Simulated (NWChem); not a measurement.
```json
[
 {"": "A", "SMILES": "[OH][Al]([F])[Cl]", "formula": "AlHOClF", "geometry optimised at": "PBE0/def2-SVP"},
 {"": "B", "SMILES": "[OH][AlH][AsH2]", "formula": "AlAsH4O", "geometry optimised at": "PBE0/def2-SVP"},
 {"": "C", "SMILES": "CO[Te]F", "formula": "CH3FOTe", "geometry optimised at": "PBE0/def2-SVP"},
 {"": "D", "SMILES": "[SiH3][Bi]([Cl])[Cl]", "formula": "SiBiH3Cl2", "geometry optimised at": "PBE0/def2-SVP"}
]
```

**Question.** Rank by dipole moment, lowest first, as NWChem gives it at B3LYP/def2-SVP; def2 core potentials past Kr. Flexible species stand in one conformer each, which need not be the lowest.

**Answer.** B (1.59 D), A (1.87 D), C (2.43 D), D (3.68 D)
